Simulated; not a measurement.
Ionisation ladder of caesium, from Cs22+ to Cs43+. Each ion is in the ground configuration listed by NIST, and IE = E(next ion) - E(this ion). Calculated with a radial shooting solver on a logarithmic mesh with Libxc functionals: scalar-relativistic Kohn-Sham, LDA (Slater exchange, VWN5 correlation), spin-polarised, spherical densities, finite nucleus; open shells are filled with parallel spins first (spin-orbit coupling, left out, can overturn this in heavy ions); Fermi nuclear charge, rms radius 4.8041 fm.

| species | configuration | E (hartree) | IE, Delta-SCF (eV) | -e(HOMO) (eV) | HOMO | <r> HOMO (bohr) | IE, NIST (eV) | kind | error (eV) |
|---|---|---|---|---|---|---|---|---|---|
| Cs22+ | [Ar] 3d10 4s2 4p3 | -7565.2911 | 711.51 | 694.52 | 4p up | 0.645 | 700 | theory | +11.5 |
| Cs23+ | [Ar] 3d10 4s2 4p2 | -7539.1434 | 746.01 | 729.01 | 4p up | 0.639 | 753 | theory | -7.0 |
| Cs24+ | [Ar] 3d10 4s2 4p1 | -7511.7279 | 780.32 | 763.49 | 4p up | 0.633 | 791 | theory | -10.7 |
| Cs25+ | [Ar] 3d10 4s2 | -7483.0516 | 881.91 | 865.39 | 4s | 0.612 | 875 | theory | +6.9 |
| Cs26+ | [Ar] 3d10 4s1 | -7450.6419 | 920.68 | 904.16 | 4s up | 0.607 | 916.1 | semi-emp. | +4.6 |
| Cs27+ | [Ar] 3d10 | -7416.8077 | 1598.4 | 1558.3 | 3d | 0.265 | 1592 | theory | +6.4 |
| Cs28+ | [Ar] 3d9 | -7358.0662 | 1680.7 | 1639.9 | 3d down | 0.262 | 1672 | theory | +8.7 |
| Cs29+ | [Ar] 3d8 | -7296.3025 | 1764.1 | 1722.8 | 3d down | 0.259 | 1757 | theory | +7.1 |
| Cs30+ | [Ar] 3d7 | -7231.4713 | 1848.7 | 1806.9 | 3d down | 0.256 | 1848 | theory | +0.7 |
| Cs31+ | [Ar] 3d6 | -7163.5311 | 1934.3 | 1892.0 | 3d down | 0.253 | 1936 | theory | -1.7 |
| Cs32+ | [Ar] 3d5 | -7092.4456 | 2045.2 | 2001.1 | 3d up | 0.249 | 2029 | theory | +16.2 |
| Cs33+ | [Ar] 3d4 | -7017.2845 | 2135.6 | 2090.9 | 3d up | 0.246 | 2137 | theory | -1.4 |
| Cs34+ | [Ar] 3d3 | -6938.8027 | 2227.1 | 2181.8 | 3d up | 0.244 | 2230 | theory | -2.9 |
| Cs35+ | [Ar] 3d2 | -6856.9571 | 2319.7 | 2273.9 | 3d up | 0.241 | 2329 | theory | -9.3 |
| Cs36+ | [Ar] 3d1 | -6771.7086 | 2413.2 | 2367.0 | 3d up | 0.239 | 2422 | theory | -8.8 |
| Cs37+ | [Ar] | -6683.0234 | 2712.8 | 2672.2 | 3p | 0.267 | 2683 | theory | +29.8 |
| Cs38+ | [Ne] 3s2 3p5 | -6583.3311 | 2795.9 | 2755.4 | 3p down | 0.265 | 2767 | theory | +28.9 |
| Cs39+ | [Ne] 3s2 3p4 | -6480.5840 | 2878.1 | 2838.2 | 3p down | 0.264 | 2859 | theory | +19.1 |
| Cs40+ | [Ne] 3s2 3p3 | -6374.8144 | 2984.9 | 2942.8 | 3p up | 0.261 | 2945 | theory | +39.9 |
| Cs41+ | [Ne] 3s2 3p2 | -6265.1210 | 3070.7 | 3028.8 | 3p up | 0.260 | 3118 | theory | -47.3 |
| Cs42+ | [Ne] 3s2 3p1 | -6152.2742 | 3155.5 | 3114.3 | 3p up | 0.258 | 3214 | theory | -58.5 |
| Cs43+ | [Ne] 3s2 | -6036.3101 | 3401.1 | 3364.6 | 3s | 0.265 | 3392 | theory | +9.1 |

Reference values: NIST Atomic Spectra Database (exp. = measured, semi-emp. = semi-empirical, theory = theoretical value adopted there). The ionisation energy per charge of the ion left behind rises most, in proportion, at Cs27+ ([Ar] 3d10), from 34.099 to 57.087 eV. Open shells are spherical and high-spin; term and fine-structure splittings are not resolved. Spin-orbit splitting is averaged out at the scalar-relativistic level.

Cost: 23 timed runs behind this took 0.08 to 0.16 s of wall time each (median 0.12 s), on one thread (processor not recorded).
